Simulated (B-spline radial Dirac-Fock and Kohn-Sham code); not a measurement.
**Subshell photoionisation cross sections of Lr⁷⁺ against photon energy**

System: lawrencium as Lr⁷⁺ in the configuration [Rn] 5f10.

Calculated with an atomic code on a B-spline grid, using independent-particle photoionisation in a Dirac-Hartree-Slater potential with a Latter tail, all multipoles, thresholds from Dirac-Fock ΔSCF. Values are in kb; a dash marks an energy below the computed threshold.

```
hν (eV)     2s   4p1/2   4p3/2    5d3/2    6p1/2
    257      –       –       –        –     60.7
    597      –       –       –     95.2     7.61
    650      –       –       –     94.3     6.54
    736      –       –       –     91.1     5.34
   1770      –       –     104     37.8     1.82
   6010      –    5.63    14.9     3.50    0.369
   6700      –    4.88    12.1     2.69    0.311
   6960      –    4.62    11.3     2.45    0.293
   9760      –    2.73    5.62     1.02    0.167
  16800      –    1.04    1.68    0.219   0.0611
  22000      –   0.605   0.877   0.0960   0.0354
  34400   2.44   0.231   0.282   0.0227   0.0135
  39300   1.92   0.171   0.198   0.0146  0.00995
  40700   1.80   0.158   0.180   0.0129  0.00918
  58600  0.887  0.0665  0.0661  0.00371  0.00387
  61500  0.805  0.0591  0.0577  0.00313  0.00344
  64700  0.726  0.0522  0.0500  0.00263  0.00304
```

At 64700 eV the multipoles beyond E1 give 0.9 % of 2s, 12.6 % of 4p1/2, 19.0 % of 4p3/2, 35.7 % of 5d3/2, 12.6 % of 6p1/2.

Run: 7.3 s of CPU time on 1 thread of Neoverse-V1 (shared host), peak memory 0.43 GiB.
